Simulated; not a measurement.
```xyz
12

C     1.176   -1.955    0.436
Se    0.258   -1.510   -1.250
Zr   -0.564    0.809   -0.412
O    -1.620    0.503    1.168
O     0.967    1.865    0.060
O    -1.578    1.550   -1.857
H     0.531   -1.759    1.293
H     1.404   -3.019    0.402
H     2.100   -1.387    0.520
H    -2.415    0.377    1.677
H     1.626    2.388    0.505
H    -1.885    2.139   -2.541
```

Charge 0, multiplicity 1. Zr takes the def2 core potential.

Question: List the ωB97M-V/def2-TZVPP orbital energies in eV. (Best estimate.)

Answer: the program gave: Occupied: -12366.91, -1587.21, -1421.98, -1421.92, -1421.91, -526.04, -525.88, -525.85, -281.77, -216.64, -159.62, -159.43, -159.37, -61.87, -59.50, -59.45, -59.40, -59.25, -59.25, -38.58, -38.48, -38.06, -29.85, -29.47, -29.43, -23.07, -19.32, -16.77, -16.49, -16.36, -14.11, -14.06, -12.71, -12.60, -12.16, -12.05, -11.88, -11.53, -11.23, -9.15, -8.19. Lowest empty: 0.64, 1.11, 1.35, 1.60, 1.81, 2.03, 2.31, 2.72.

Wall times of runs on this molecule (12 atoms): B97M-V/def2-TZVPP single point, 9.5 s; wB97M-V/def2-TZVPP single point, 14 s. They ran on one NVIDIA H100 GPU, with 2 threads of AMD EPYC 7R13. The hosts and some GPUs were shared, and the program was a development build.
